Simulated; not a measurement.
Consider the ligand exchange at a Ge–O bond: `B[O][GeH3]` + `NC1=C[SiH2]1` → `[GeH3][NH]C1=C[SiH2]1` + `BO`.

Gas-phase electronic energies from the program, PBE0-D4/def2-TZVP geometries. CCSD(T)/CBS adds triple-zeta CCSD(T) − MP2 to the extrapolated MP2 energy (def2 sets, frozen cores). This one scheme is used for every species. DFT in def2-TZVPP. HSE06 is defined as in plane-wave codes. For Ge outer-core shells are correlated without core-valence functions, which leaves a few kJ/mol of doubt a bond. Scalar relativity is left out up to krypton. One conformer a species, not always the lowest.

`B[O][GeH3]`:

Z-matrix (Å, degrees):
```
Ge
O 1 1.798
H 1 1.533 2 105.9
H 1 1.535 2 108.2 3 -120.7
H 1 1.533 2 105.9 3 118.7
B 2 1.341 1 126.3 3 120.4
H 6 1.201 2 117.9 1 -179.9
H 6 1.208 2 120.9 1 0.1
```

`NC1=C[SiH2]1`:

Z-matrix (Å, degrees):
```
Si
C 1 1.811
C 1 1.791 2 43.8
H 1 1.487 2 121.3 3 106.8
H 1 1.487 2 121.6 3 -106.7
N 2 1.348 1 153.9 3 175.9
H 3 1.082 1 154.5 2 -179.1
H 6 1.007 2 119.6 1 171.8
H 6 1.003 2 119.1 1 17.6
```

`[GeH3][NH]C1=C[SiH2]1`:

```xyz
12

Ge    1.878    1.101    0.311
N     0.427    0.134    0.927
C    -0.539   -0.344    0.113
C    -0.827   -0.343   -1.202
Si   -2.076   -1.228   -0.268
H     1.376    2.372   -0.391
H     2.707    1.439    1.556
H     2.675    0.238   -0.679
H     0.324   -0.058    1.909
H    -0.385    0.049   -2.108
H    -3.407   -0.648    0.055
H    -2.153   -2.712   -0.222
```

`BO`:

Z-matrix (Å, degrees):
```
B
O 1 1.348
H 1 1.196 2 116.8
H 1 1.202 2 120.7 3 -180.0
H 2 0.961 1 113.5 3 180.0
```

(1) Is it downhill or uphill in electronic energy at CCSD(T)/CBS, and by how much? (Best estimate.)

(2) What do these levels give: r2SCAN, PBE0, HSE06, SCS-MP2/def2-TZVPP, MP2/def2-QZVPP, CCSD/CBS(def2)? (Best estimate.)

Largest T1 diagnostic among the species: 0.014.

Answers

(1) The program gave: Uphill: ΔE = +0.10 eV.

(2) The program gave: r2SCAN 0.17, PBE0 0.16, HSE06 0.15, SCS-MP2/def2-TZVPP 0.13, MP2/def2-QZVPP 0.09, CCSD/CBS(def2) 0.12 eV.

The D4 term adds −0.06 eV with B3LYP and −0.04 eV with PBE0; it sums over pairs of atoms, weighted by their polarisabilities, and B3LYP, whose exchange is more repulsive, gets the larger term. Leaving LDA and LC-ωPBE aside and taking each functional with its dispersion term where it has one, the values, not all of them listed here, spread over 0.10 eV, from revPBE-D4 to B97M-V. LDA lies −0.04 eV from PBE without D4. In def2-TZVPP, CCSD(T) changes the Hartree–Fock value by −0.14 eV (the triples alone add −0.02 eV) and MP2 changes it by −0.16 eV.

B3LYP here is the variant with VWN-RPA as its local correlation; programs differ in this.

Wall-clock times of runs on species here (5 to 12 atoms): revPBE-D4/def2-TZVPP single point (4 runs), 0.55 to 2.2 s each on 2 to 4 threads; LC-wPBE/def2-TZVPP single point (3 runs), 2.6 to 3.1 s each on 2 to 4 threads; B97M-V/def2-TZVPP single point (4 runs), 2.5 to 11 s each on 2 to 4 threads; MP2/def2-QZVPP single point (3 runs), 19 to 35 s each on 2 to 4 threads; CCSD(T)/def2-QZVPP single point, 37 s on 2 threads; PBE0-D4/def2-TZVP vibrational analysis (4 runs), 13 s to 4 min each on 2 to 4 threads. They ran on Arm Neoverse V1 or Intel Xeon Platinum 8488C (where recorded). Some hosts were shared with other jobs. The program was a development build.
